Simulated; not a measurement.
Computed with an electronic-structure code on PBE0-D4/def2-TZVP structures; ΔE is electronic, products minus reactants. CBS: MP2 limit from def2 TZ/QZ plus the TZ coupled-cluster correction, frozen cores. Functionals use def2-TZVPP. Elements past krypton have def2 core potentials. For Cd, In outer-core shells are correlated without core-valence functions, which leaves a few kJ/mol of doubt a bond. Each species was taken in one conformer, which may not be the lowest.

`C[N](C)[Cd][OH]` + `C[N](C)[In]([OH])[Cl]` → `C[N](C)[Cd][N](C)C` + `[OH][In]([OH])[Cl]`  (redistribution)

Task: Is it downhill or uphill in electronic energy at CCSD(T)/CBS, and by how much? (An estimate is asked.)

Result: The calculation gave: Uphill: ΔE = +4.8 kcal/mol.

Task: What do these levels give: ωB97M-V, B2PLYP, PBE, SCS-MP2/def2-TZVPP, CCSD/def2-TZVPP, CCSD/CBS(def2)? (An estimate is asked.)

Result: The calculation gave: ωB97M-V 3.3, B2PLYP 3.2, PBE 2.8, SCS-MP2/def2-TZVPP 3.3, CCSD/def2-TZVPP 3.6, CCSD/CBS(def2) 5.1 kcal/mol.

Largest T1 diagnostic among the species: 0.016.

Wall-clock time of a run on species here: PBE0-D4/def2-TZVP vibrational analysis, 2.7 min. It ran on 4 threads of Arm Neoverse V2. Shared host; development build.
